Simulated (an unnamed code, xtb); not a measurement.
**C5H9ClOSi: 7 structures ranked**

7 gas-phase structures of C5H9ClOSi, from a drawn sample of its isomers (lower ones may exist). Each was relaxed with GFN2-xTB; where two conformers were screened, the lower at r2SCAN-D4/def2-SVP is listed:

A. `ClC[Si@@H]1CC=CCO1`, a singlet
B. `C=C(Cl)O[SiH2]C(=C)C`, a singlet
C. `[SiH3]OC1=CC[C@@H]1CCl`, a singlet
D. `C=C(Cl)/C(C)=C\O[SiH3]`, a singlet
E. `C#CCC[C@H](Cl)[SiH2]O`, a singlet
F. `CC/C(=C/[SiH3])C(=O)Cl`, a singlet
G. `C[Si@]1(Cl)C=COCC1`, a singlet

Task: Estimate their order in r2SCAN-D4/def2-SVP energy at these geometries, lowest first.

Result: Calculated order at r2SCAN-D4/def2-SVP: G (0.0), A (26.7), F (46.7), B (48.6), D (54.4), C (58.5), E (61.9) kcal/mol.

Energies above the lowest of each column, in kcal/mol; the last columns are at B3LYP-D3(BJ)/def2-SVP geometries and were run for some of them only (a dash: not run or not comparable):

```json
{"structure": "G", "GFN2-xTB": "4.2", "HF/STO-3G": "0.0", "r2SCAN-D4/def2-SVP": "0.0", "B3LYP-D3(BJ)/def2-SVP": "0.0", "CCSD(T)/def2-SVP + ΔMP2/def2-TZVPP": "0.0"}
{"structure": "A", "GFN2-xTB": "2.5", "HF/STO-3G": "38.9", "r2SCAN-D4/def2-SVP": "26.7", "B3LYP-D3(BJ)/def2-SVP": "22.8", "CCSD(T)/def2-SVP + ΔMP2/def2-TZVPP": "19.4"}
{"structure": "F", "GFN2-xTB": "23.8", "HF/STO-3G": "79.6", "r2SCAN-D4/def2-SVP": "46.7", "B3LYP-D3(BJ)/def2-SVP": "–", "CCSD(T)/def2-SVP + ΔMP2/def2-TZVPP": "–"}
{"structure": "B", "GFN2-xTB": "10.7", "HF/STO-3G": "86.6", "r2SCAN-D4/def2-SVP": "48.6", "B3LYP-D3(BJ)/def2-SVP": "–", "CCSD(T)/def2-SVP + ΔMP2/def2-TZVPP": "–"}
{"structure": "D", "GFN2-xTB": "0.9", "HF/STO-3G": "94.4", "r2SCAN-D4/def2-SVP": "54.4", "B3LYP-D3(BJ)/def2-SVP": "–", "CCSD(T)/def2-SVP + ΔMP2/def2-TZVPP": "–"}
{"structure": "C", "GFN2-xTB": "0.0", "HF/STO-3G": "75.8", "r2SCAN-D4/def2-SVP": "58.5", "B3LYP-D3(BJ)/def2-SVP": "–", "CCSD(T)/def2-SVP + ΔMP2/def2-TZVPP": "–"}
{"structure": "E", "GFN2-xTB": "23.1", "HF/STO-3G": "96.9", "r2SCAN-D4/def2-SVP": "61.9", "B3LYP-D3(BJ)/def2-SVP": "–", "CCSD(T)/def2-SVP + ΔMP2/def2-TZVPP": "–"}
```

CCSD(T)/def2-SVP + ΔMP2/def2-TZVPP puts G lowest of those it was run on; GFN2-xTB picks C. Some further structures that were screened fall inside this span and aren't listed. Flexible structures stand in one conformer each, not always the lowest. Frequencies (GFN2-xTB) were run for A, G alone. ΔMP2 is the change of the MP2 energy from the smaller to the larger basis.

Over these structures GFN2-xTB departs from r2SCAN-D4/def2-SVP by 16.1 kcal/mol on average once a common shift is removed. The r2SCAN-D4/def2-SVP energy: about 3.3 s on a shared host (unnamed code).

Hardware used for the timed runs behind this: 4 threads of Arm Neoverse V1. The machines were shared with other jobs. The unnamed code was a development build.
